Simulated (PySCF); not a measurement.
**Telling isomers of C$_{2}$H$_{10}$O$_{2}$Si$_{2}$ apart by NMR**

PySCF calculation with GFN2-xTB geometry and shieldings: GIAO PBE0/pcSseg-1; non-relativistic, in vacuum, a single conformation, rapidly exchanging positions averaged.

Scale: $^{1}$H (σ = 31.72 ppm) and $^{13}$C (σ = 186.93 ppm) against TMS (reference shieldings calculated alike). Where no couplings were computed, multiplicities follow the n + 1 count of equivalent neighbours, and m marks all less simple cases (inequivalent or close neighbours, rings, F or P nearby). Shifts are as computed. Against solution values, carbons near 30 ppm lie about +3 ppm off and those near 130 ppm about +5 ppm. Of 1211 compounds with measured shifts, 218 miss one by over three times the rms of a fit or turn the order of signals round; such compounds aren't used in these exercises.

(1) Tabulate the signals of `C[SiH2]OCO[SiH3]`, `CO[SiH2]O[SiH2]C`, `COC[SiH2]O[SiH3]` and their relative energies.

(2) What is the quickest way to tell CO[SiH2]O[SiH2]C from COC[SiH2]O[SiH3]?

(3) What is the quickest way to tell C[SiH2]OCO[SiH3] from CO[SiH2]O[SiH2]C?

(4) What is the quickest way to tell C[SiH2]OCO[SiH3] from COC[SiH2]O[SiH3]?

## Answers

(1) 
| SMILES | carbon types | δC | δH | E rel. (kcal/mol) |
| --- | --- | --- | --- | --- |
| C[SiH2]OCO[SiH3] | 1×CH2 1×CH3 | 89.9, 0.5 | 5.27 (s, 2H), 5.06 (q, 2H), 4.87 (s, 3H), 0.43 (t, 3H) | 38.0 |
| CO[SiH2]O[SiH2]C | 2×CH3 | 50.4, 0.3 | 5.20 (q, 2H), 4.91 (s, 2H), 3.87 (s, 3H), 0.32 (t, 3H) | 0.0 |
| COC[SiH2]O[SiH3] | 1×CH2 1×CH3 | 67.7, 65.5 | 5.06 (t, 2H), 5.05 (s, 3H), 3.58 (s, 3H), 3.20 (t, 2H) | 42.9 |

Energies are electronic energies at PBE0/pcSseg-1 on these geometries, without zero-point or thermal terms, each for the one conformer computed, which needn't be the lowest.

(2) Both give the same number of carbon signals, but DEPT or the intensities differ. The first has a methyl carbon bonded to Si (CH3) at 0.3 ppm, the second an sp3 CH2 bonded to O and Si at 67.7 ppm. Their most deshielded carbons lie at 50.4 and 67.7 ppm.

(3) Both give the same number of carbon signals, but DEPT or the intensities differ. The first has an sp3 carbon bearing two oxygens (CH2) at 89.9 ppm, the second a methyl carbon bonded to O (CH3) at 50.4 ppm.

(4) Both give the same number of carbon signals, with the same numbers of each carbon type, so the positions decide. The first has a methyl carbon bonded to Si (CH3) at 0.5 ppm, the second a methyl carbon bonded to O (CH3) at 65.5 ppm. Their most deshielded carbons lie at 89.9 and 67.7 ppm.

Cost: 3 timed runs behind this (PBE0/pcSseg-1 NMR shielding; inputs of 16 atoms) took 23 to 34 s of wall time each, on one thread of various Arm Neoverse and Intel Xeon processors. The hosts were shared, so the times are rough.
